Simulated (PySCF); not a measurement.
Screening by computed properties: pick the candidate that meets the target.

Species are written as SMILES; each is one conformer at its optimised geometry, gas phase, non-relativistic unless stated. Electronic properties by PySCF.

The conformers computed, where there is a choice (atom-mapped SMILES and torsion angles):
- `[N:1]#[C:2][C@@H:3]([F:4])[C@@H:5]([C:6]#[N:7])[C:8]([F:9])([F:10])[F:11]`: C2–C3–C5–C6 49°, C3–C5–C8–F9 -176°
- `[CH:1]#[C:2][P:3]([CH3:4])[CH2:5][CH3:6]`: C2–P3–C5–C6 75°
- `[SiH3:1][SiH2:2][SiH:3]([SiH3:4])[SiH3:5]`: Si1–Si2–Si3–Si4 -159°
- `[CH2:1]=[CH:2][P:3]=[C:4]=[O:5]`: C1–C2–P3–C4 180°
- `[CH3:1][CH2:2][PH:3][CH2:4][S:5][CH3:6]`: C1–C2–P3–C4 52°, C2–P3–C4–S5 166°, P3–C4–S5–C6 58°
- `[CH3:1][CH2:2][CH2:3][P@@H:4]([CH3:5])=[S:6]`: C1–C2–C3–P4 -178°, C2–C3–P4–C5 -76°
- `[CH3:1][S:2][c:3]1[n:4][n:5][c:6]([CH3:7])[o:8]1`: C1–S2–C3–N4 0°

Question: Wanted: HOMO energy below -10 eV (PBE0/def2-SVPD) and static isotropic polarisability below 80 au (PBE0/def2-SVPD), at GFN2-xTB geometries. Which candidate meets both?
A. `[SiH3][SiH2][SiH]([SiH3])[SiH3]`
B. `N#C[C@@H](F)[C@@H](C#N)C(F)(F)F`
C. `N#CC1=CC=CC=P1`
D. `P#CC1=CC=CC=N1`
E. `C#CP(C)CC`
F. `[C-]#[S+]`

Answer: B. Computed values:
```csv
species,HOMO energy,static isotropic polarisability
N#C[C@@H](F)[C@@H](C#N)C(F)(F)F,-10.57 eV,66.9 au
[C-]#[S+],-8.94 eV,27.6 au
[SiH3][SiH2][SiH]([SiH3])[SiH3],-8.08 eV,154.9 au
N#CC1=CC=CC=P1,-7.76 eV,96.8 au
P#CC1=CC=CC=N1,-7.04 eV,107.2 au
C#CP(C)CC,-6.72 eV,85.6 au
```

Question: Wanted: lowest singlet excitation between 4 eV and 4.7 eV (TDDFT PBE0/def2-SVPD) and HOMO–LUMO gap below 7 eV (PBE0/def2-SVPD), at GFN2-xTB geometries. Which candidate meets both?
A. `N#C[C@@H](F)[C@@H](C#N)C(F)(F)F`
B. `N#Cc1nccnn1`
C. `C=CP=C=O`
D. `C#CP(C)CC`
E. `[SiH2]([SiH]([SiH3])[SiH3])[SiH3]`
F. `N#Cc1ccccp1`
G. `[C-]#[S+]`

Answer: F. Computed values:
```csv
species,lowest singlet excitation,HOMO–LUMO gap
C=CP=C=O,2.73 eV,4.51 eV
N#Cc1nccnn1,2.96 eV,4.70 eV
N#Cc1ccccp1,4.59 eV,5.30 eV
[C-]#[S+],4.85 eV,6.57 eV
C#CP(C)CC,5.34 eV,6.80 eV
[SiH2]([SiH]([SiH3])[SiH3])[SiH3],6.15 eV,7.17 eV
N#C[C@@H](F)[C@@H](C#N)C(F)(F)F,7.31 eV,9.29 eV
```

Question: Wanted: electronic spatial extent ⟨r²⟩ about the centre of nuclear charge above 1400 bohr² (PBE0/def2-SVPD) and dipole moment below 1.7 D (PBE0/def2-SVPD), at GFN2-xTB geometries. Which candidate meets both?
A. `CCPCSC`
B. `[SiH3][SiH2][SiH]([SiH3])[SiH3]`
C. `CCC[P@@H](C)=S`
D. `[C-]#[S+]`
E. `c1ccc(C#N)pc1`
F. `C#CP(C)CC`
G. `N#C[C@@H](F)[C@@H](C#N)C(F)(F)F`

Answer: B. Computed values:
| species | electronic spatial extent ⟨r²⟩ about the centre of nuclear charge | dipole moment |
| --- | --- | --- |
| [C-]#[S+] | 79 bohr² | 1.98 D |
| C#CP(C)CC | 815 bohr² | 1.36 D |
| c1ccc(C#N)pc1 | 1044 bohr² | 5.44 D |
| CCC[P@@H](C)=S | 1172 bohr² | 4.60 D |
| CCPCSC | 1265 bohr² | 2.33 D |
| N#C[C@@H](F)[C@@H](C#N)C(F)(F)F | 1571 bohr² | 2.78 D |
| [SiH3][SiH2][SiH]([SiH3])[SiH3] | 2098 bohr² | 0.15 D |

Question: Wanted: smallest rotational constant between 1 GHz and 1.8 GHz (GFN2-xTB) and lowest triplet excitation (Tamm–Dancoff) below 2.7 eV (TDA PBE0/def2-SVPD), at GFN2-xTB geometries. Which candidate meets both?
A. `C=CP=C=O`
B. `[C-]#[S+]`
C. `C#CP(C)CC`
D. `[C@H]([C@@H](C#N)F)(C#N)C(F)(F)F`
E. `N#Cc1nccnn1`
F. `N#CC1=CC=CC=P1`
G. `CSc1nnc(C)o1`

Answer: E. Computed values:
```
                         species  smallest rotational constant  lowest triplet excitation (Tamm–Dancoff)
[C@H]([C@@H](C#N)F)(C#N)C(F)(F)F                     0.664 GHz                                   6.15 eV
                    CSc1nnc(C)o1                     0.898 GHz                                   4.15 eV
                  N#CC1=CC=CC=P1                     1.048 GHz                                   3.02 eV
                     N#Cc1nccnn1                     1.334 GHz                                   2.24 eV
                       C#CP(C)CC                     1.624 GHz                                   4.72 eV
                        C=CP=C=O                     1.944 GHz                                   2.37 eV
                       [C-]#[S+]                    25.029 GHz                                   3.19 eV
```

Run times: 11 timed runs behind this (TDDFT PBE0/def2-SVPD; inputs of 2 to 17 atoms) took 1.8 s to 2 min of wall time each (median 44 s), on one thread of various Arm Neoverse processors (where recorded). Some hosts were shared with other jobs.
